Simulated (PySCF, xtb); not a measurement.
In(F)2(Cl)(NH3) (ClF2H3InN), SMILES N.[In]([Cl])([F])[F] (of its parts, which are bonded in the computed structure), neutral, multiplicity 1.

GFN2-xTB (xtb) at its own geometry gives an orbital gap of 3.50 eV and a dipole moment of 5.88 D.

Geometry optimised at B3LYP-D3(BJ)/def2-SVP. The structure was generated by enumeration; whether it is a known compound was not checked. The def2 effective core potentials stand for the cores of In; spin–orbit coupling is left out.

Question: What does PBE/def2-TZVP (PySCF) give? (An estimate is asked for; the answer gives what the named calculation found.)

Answer: gap 4.60 eV (levels -7.43 and -2.83 eV), dipole 5.94 D.
